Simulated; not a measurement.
Bk8+, configuration [Rn] 6d1 7s2 (not the ground configuration). Method: scalar-relativistic Kohn-Sham, r2SCAN, spin-unpolarised, spherical densities, finite nucleus; meta-GGA in the generalised Kohn-Sham scheme; Fermi nuclear charge, rms radius 5.82 fm (estimated from 0.836 A^(1/3) + 0.57 fm); computed with a radial shooting solver on a logarithmic mesh with Libxc functionals.

Local quantities along the radius. ELF = 1/(1 + alpha^2) is the electron localisation function; alpha = (tau - tau_W)/tau_unif compares the Pauli kinetic energy density with that of the uniform gas; 4 pi r^2 rho is in e/bohr; s = |grad rho|/(2 (3 pi^2)^(1/3) rho^(4/3)) is the reduced gradient. tau is taken from the large components.

| r (bohr) | ELF | alpha | 4 pi r^2 rho | s |
|---|---|---|---|---|
| 0.001487 | 0.999 | 0.02588 | 46.74 | 0.8008 |
| 0.001999 | 0.999 | 0.03278 | 64.23 | 0.7307 |
| 0.002709 | 0.998 | 0.04452 | 85.76 | 0.6868 |
| 0.003642 | 0.996 | 0.06488 | 108.3 | 0.6698 |
| 0.004936 | 0.989 | 0.1057 | 129.0 | 0.6779 |
| 0.006637 | 0.965 | 0.1914 | 141.2 | 0.7084 |
| 0.008995 | 0.864 | 0.3967 | 141.0 | 0.7484 |
| 0.01219 | 0.582 | 0.8476 | 130.6 | 0.7373 |
| 0.01639 | 0.349 | 1.367 | 124.6 | 0.5714 |
| 0.02221 | 0.418 | 1.180 | 141.1 | 0.3327 |
| 0.02986 | 0.666 | 0.7086 | 176.3 | 0.2906 |
| 0.04047 | 0.739 | 0.5946 | 193.8 | 0.3968 |
| 0.05485 | 0.508 | 0.9843 | 168.8 | 0.4737 |
| 0.07375 | 0.360 | 1.332 | 155.2 | 0.2846 |
| 0.09995 | 0.637 | 0.7544 | 184.7 | 0.2235 |
| 0.1344 | 0.647 | 0.7381 | 169.1 | 0.4085 |
| 0.1821 | 0.309 | 1.495 | 118.8 | 0.3342 |
| 0.2468 | 0.614 | 0.7927 | 135.9 | 0.1702 |
| 0.3318 | 0.672 | 0.6981 | 115.6 | 0.4182 |
| 0.4497 | 0.326 | 1.439 | 58.50 | 0.4849 |
| 0.6046 | 0.588 | 0.8369 | 45.02 | 0.3377 |
| 0.8195 | 0.489 | 1.023 | 27.80 | 0.5707 |
| 1.102 | 0.404 | 1.213 | 15.35 | 0.5143 |
| 1.493 | 0.516 | 0.9685 | 8.820 | 0.7133 |
| 2.024 | 0.312 | 1.483 | 3.601 | 1.008 |
| 2.721 | 0.540 | 0.9237 | 1.107 | 1.916 |
| 3.687 | 0.554 | 0.8966 | 0.1039 | 6.494 |
| 4.957 | 0.062 | 3.878 | 0.001750 | 35.29 |

On this mesh the ELF has minima near r = 0.019, 0.074, 0.18, 0.45, 0.95, 2.0 bohr, which separate the shells, and maxima near 0.040 (0.74), 0.12 (0.71), 0.29 (0.71), 0.70 (0.63), 1.3 (0.53), 3.2 (0.62).

Run time: the run behind this took 0.16 s of wall time on one thread of Intel Xeon Platinum 8488C. The host was shared with other jobs, which can slow a run.
